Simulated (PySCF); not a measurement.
Two species compared at the same levels of theory.

First species: C9H6N2.
SMILES: `N#CCC1=C[C@H]2[C@@H]3[C@H]2[C@]13C#N`

Second species: Ag(CNMe)Cl, C2H3AgClN (singlet state).
SMILES: `C[N+]#[C-]->[Ag][Cl]`

Levels: CAM-B3LYP/def2-SVPD for HOMO energy, LUMO energy, HOMO–LUMO gap and static isotropic polarisability; TDDFT CAM-B3LYP/def2-SVPD for lowest singlet excitation. Geometries: PBE0-D3(BJ)/def2-SVP. All species are isolated and taken at one optimised geometry (atoms past krypton carry core potentials, spin–orbit coupling is left out); the electronic structure was computed with PySCF and density fitting.

Values for the first species:

```
HOMO energy                     : -8.61 eV
LUMO energy                     : 0.38 eV
HOMO–LUMO gap                   : 8.99 eV
Lowest singlet excitation       : 5.73 eV
Static isotropic polarisability : 99.1 au
```

(1) Estimate the same properties for the second species, and the change in each.

Answers

(1) 
```tsv
property	first	second	second less first
HOMO energy	-8.61 eV	-8.25 eV	+0.36 eV
LUMO energy	0.38 eV	-0.32 eV	-0.70 eV
HOMO–LUMO gap	8.99 eV	7.93 eV	-1.06 eV
lowest singlet excitation	5.73 eV	5.31 eV	-0.42 eV
static isotropic polarisability	99.1 au	75.6 au	-23.5 au
```

On the first: S1 lies 3.26 eV below the HOMO–LUMO gap; its leading configuration is HOMO→LUMO, weight 0.96. No computed singlet falls in the visible range (750 to 380 nm, 1.65 to 3.26 eV); S1 lies 2.47 eV above its blue end.

On the second: The polarisability is 11.21 Å³ as a volume (1 au = 0.148185 Å³). S1 lies 2.62 eV below the HOMO–LUMO gap. Atoms past krypton carry effective core potentials; spin–orbit coupling is left out.

One conformer stands for the species.

Of two timed runs behind this (TDDFT CAM-B3LYP/def2-SVPD; inputs of 8 to 17 atoms), the shorter took 18 s of wall time and the longer 3.9 min, on one thread (processor not recorded).
